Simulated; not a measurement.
Reactions of `O=CN=C[SiH3]`.

Gas-phase electronic energies from the program, PBE0-D4/def2-TZVP geometries. CCSD(T)/CBS is the MP2 limit (def2-TZVPP, def2-QZVPP) plus CCSD(T) − MP2 in def2-TZVPP, frozen cores. This one scheme is used for every species. Double bonds are as drawn, so ΔE can hold a change between cis and trans. def2 core potentials past Kr. For Hf outer-core shells are correlated without core-valence functions, which leaves a few kJ/mol of doubt a bond. Each species was taken in one conformer, which may not be the lowest. Close contacts that the SMILES don't draw, and that count in the energies: H···Al 1.82 Å in `[AlH2][SiH2][O][AlH][SiH3]`.

**Question.** Order these by ΔE at CCSD(T)/CBS, lowest first. (An estimate is asked.)
A. `O=C/N=C\[SiH3]` + `[AlH2][O][SiH2][AlH2]` → `[AlH2][SiH2][O][AlH][SiH3]` + `C=NC=O`
B. `O=C/N=C\[SiH3]` + `[OH][Hf]([Cl])([Cl])[Cl]` → `[SiH3][O][Hf]([Cl])([Cl])[Cl]` + `C=NC=O`
C. `O=C/N=C\[SiH3]` + `C=N` → `N=CC=O` + `N=C[SiH3]`
D. `O=C/N=C\[SiH3]` + `CNCF` → `CN([SiH3])CF` + `C=NC=O`
E. `O=C/N=C\[SiH3]` + `C#CS` → `C#CSC=O` + `N=C[SiH3]`

**Answer.** B (-29.3 kcal/mol), A (-17.0 kcal/mol), D (-12.3 kcal/mol), E (+0.5 kcal/mol), C (+2.5 kcal/mol).

Largest T1 diagnostic: 0.017, for `C#CSC=O`.

Wall times of runs on species here: PBE0-D4/def2-TZVP vibrational analysis (12 runs), 11 s to 5 min each. They ran on 2 to 4 threads of various AMD EPYC and Arm Neoverse processors (where recorded), plus one NVIDIA H100 GPU for one of the runs. Some shared hosts and GPUs; development build.
